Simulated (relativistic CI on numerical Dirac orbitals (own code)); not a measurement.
**Electric-dipole transitions in Mt⁴⁰⁺**

Calculated at this level of theory: Dirac-Coulomb-Breit CI, orbitals from a KLI potential per configuration, model QED (radiative potential, 1s self-energy scaled to tabulated hydrogen-like ionisation energies), unscaled Slater integrals (own radial code, finite nucleus).

Configuration list (outside the closed core [Kr] 4d10 4f14): 5s2 5p6 5d, 5s2 5p6 5f, 5s2 5p5 5d2, 5s2 5p6 5g, 5s2 5p5 5d 5f, 5s2 5p6 6s, 5s 5p6 5d2, 5s2 5p5 5d 5g, 5s2 5p6 6p, 5s 5p6 5d 5f, 5s2 5p6 6d, 5s2 5p5 5d 6s, 5s 5p6 5d 5g, 5s2 5p6 6f, 5s2 5p5 5d 6p, 5s2 5p6 7s, 5s2 5p6 6g, 5s2 5p6 7p, 5s 5p6 5f 6s, 5p6 5d3, 5p5 5d4, 5p5 5d3 5f, 5p6 5d 5f2, 5p6 5f3, 5p5 5d2 5f2, 5p6 5f2 5g, 5p5 5d 5f3, 5p6 5f2 6s, 5s 5p6 5f2, 5s 5p5 5f3. Double excitations out of closed p, d and f shells are left out; levels of such configurations are missing from the list, as are those of other unlisted configurations, and high levels can miss mixing partners. These lack a partner that the ground configuration has and come out too high: 5s2 5p5 5d 5g, 5s2 5p5 5d 6s, 5s2 5p5 5d 6p, 5s2 5p6 6p, 5s2 5p6 6d.

| λ vac (Å) | Lower | Upper | A (s⁻¹) | E lower (10³ cm⁻¹) | E upper (10³ cm⁻¹) |
| --- | --- | --- | --- | --- | --- |
| 26.211 | 5s2 5p6 5d 2D_3/2 [1] | 5s2 5p5 5d 6s 2F°_5/2 [134] | 3.68e+12 | 0.0 | 3815.2 |
| 26.378 | 5s2 5p6 5d 2D_5/2 [2] | 5s2 5p5 5d 6s 2F°_7/2 [141] | 3.42e+12 | 285.4 | 4076.5 |
| 31.909 | 5s2 5p6 5d 2D_3/2 [1] | 5s2 5p5 5d2 2D°_3/2 [41] | 1.11e+13 | 0.0 | 3133.9 |
| 32.098 | 5s2 5p6 5d 2D_5/2 [2] | 5s2 5p5 5d2 2P°_3/2 [77] | 7.08e+12 | 285.4 | 3400.9 |
| 32.179 | 5s2 5p6 5d 2D_5/2 [2] | 5s2 5p5 5d2 2F°_7/2 [76] | 7.37e+12 | 285.4 | 3393.1 |
| 32.318 | 5s2 5p6 5d 2D_5/2 [2] | 5s2 5p5 5d2 2D°_5/2 [75] | 7.53e+12 | 285.4 | 3379.7 |
| 33.475 | 5s2 5p6 5d 2D_3/2 [1] | 5s2 5p5 5d2 4G°_5/2 [36] | 2.11e+12 | 0.0 | 2987.3 |
| 37.255 | 5s2 5p5 5d2 2H°_11/2 [13] | 5s 5p6 5d2 2G_9/2 [155] | 2.93e+12 | 1556.0 | 4240.2 |
| 37.332 | 5s2 5p5 5d2 2G°_7/2 [6] | 5s 5p6 5d2 4F_5/2 [137] | 3.39e+12 | 1274.7 | 3953.4 |
| 37.448 | 5s2 5p5 5d2 4G°_9/2 [9] | 5s 5p6 5d2 4F_7/2 [146] | 3.11e+12 | 1526.1 | 4196.5 |
| 50.722 | 5s2 5p6 5d 2D_3/2 [1] | 5s2 5p6 5f 2F°_5/2 [30] | 3.37e+12 | 0.0 | 1971.5 |
| 50.749 | 5s2 5p5 5d2 4F°_5/2 [5] | 5s2 5p5 5d 5f 2G_7/2 [53] | 1.81e+12 | 1265.6 | 3236.1 |
| 50.846 | 5s2 5p5 5d2 2G°_7/2 [6] | 5s2 5p5 5d 5f 2G_9/2 [55] | 1.31e+12 | 1274.7 | 3241.5 |
| 51.132 | 5s2 5p5 5d2 4D°_3/2 [3] | 5s2 5p5 5d 5f 4F_5/2 [48] | 1.66e+12 | 1239.5 | 3195.2 |
| 51.308 | 5s2 5p5 5d2 2G°_7/2 [6] | 5s2 5p5 5d 5f 4G_9/2 [51] | 1.31e+12 | 1274.7 | 3223.7 |
| 51.608 | 5s2 5p5 5d2 2G°_9/2 [19] | 5s2 5p5 5d 5f 2H_11/2 [103] | 2.14e+12 | 1610.8 | 3548.5 |
| 51.691 | 5s2 5p5 5d2 4D°_1/2 [4] | 5s2 5p5 5d 5f 4F_3/2 [47] | 1.78e+12 | 1250.4 | 3185.0 |
| 51.697 | 5s2 5p5 5d2 2H°_11/2 [13] | 5s2 5p5 5d 5f 4H_13/2 [91] | 2.32e+12 | 1556.0 | 3490.4 |
| 51.881 | 5s2 5p5 5d2 4G°_9/2 [9] | 5s2 5p5 5d 5f 2H_11/2 [82] | 1.33e+12 | 1526.1 | 3453.6 |
| 55.762 | 5s2 5p5 5d2 4F°_9/2 [26] | 5s2 5p5 5d 5f 2H_11/2 [116] | 2.14e+12 | 1842.9 | 3636.3 |
| 56.006 | 5s2 5p5 5d2 4G°_11/2 [23] | 5s2 5p5 5d 5f 2I_13/2 [111] | 2.30e+12 | 1809.7 | 3595.2 |
| 56.495 | 5s2 5p6 5d 2D_5/2 [2] | 5s2 5p6 5f 2F°_7/2 [33] | 2.23e+12 | 285.4 | 2055.5 |
| 56.945 | 5s2 5p6 5f 2F°_5/2 [30] | 5s2 5p5 5d 5f 2F_7/2 [125] | 2.99e+12 | 1971.5 | 3727.6 |
| 57.017 | 5s2 5p6 5d 2D_5/2 [2] | 5s2 5p5 5d2 2D°_5/2 [32] | 2.52e+12 | 285.4 | 2039.3 |
| 57.262 | 5s2 5p6 5d 2D_3/2 [1] | 5s2 5p5 5d2 2P°_1/2 [22] | 2.17e+12 | 0.0 | 1746.4 |
| 57.876 | 5s2 5p6 5d 2D_5/2 [2] | 5s2 5p5 5d2 2P°_3/2 [31] | 1.92e+12 | 285.4 | 2013.3 |
| 58.470 | 5s2 5p6 5f 2F°_7/2 [33] | 5s2 5p5 5d 5f 2G_9/2 [129] | 3.82e+12 | 2055.5 | 3765.8 |
| 58.618 | 5s2 5p5 5d2 4G°_9/2 [9] | 5s2 5p5 5d 5f 2H_11/2 [52] | 7.55e+11 | 1526.1 | 3232.1 |
| 58.630 | 5s2 5p6 5d 2D_3/2 [1] | 5s2 5p5 5d2 2D°_3/2 [21] | 1.84e+12 | 0.0 | 1705.6 |
| 59.961 | 5s2 5p6 5d 2D_3/2 [1] | 5s2 5p5 5d2 2F°_5/2 [20] | 7.49e+11 | 0.0 | 1667.8 |

Terms are leading LS components. Brackets give the number of a level in order of energy, since labels repeat. The list gives strong lines, with weight on those to low levels, without lines whose two gauges differ by over a factor of 2.5, among the lowest 400 of 7543 levels, so that lines to higher ones, which can be the strongest, are missing. Levels whose partners in the same complex of configurations lie outside the list can be far off, and so can their lines. Rates are taken at the computed energies, electric ones in the length gauge.

At this charge energies of transitions that change n are usually good to better than 1 %, and those within a shell (Δn = 0) to a few per cent.

LS names give the leading component of a level, which can be under half, so a name can repeat, a term be missing and a line seem to break the LS rules.

Cost: the calculation behind this took 14 s (wall time) on one thread of Arm Neoverse V1. The host was shared, so the time is rough.
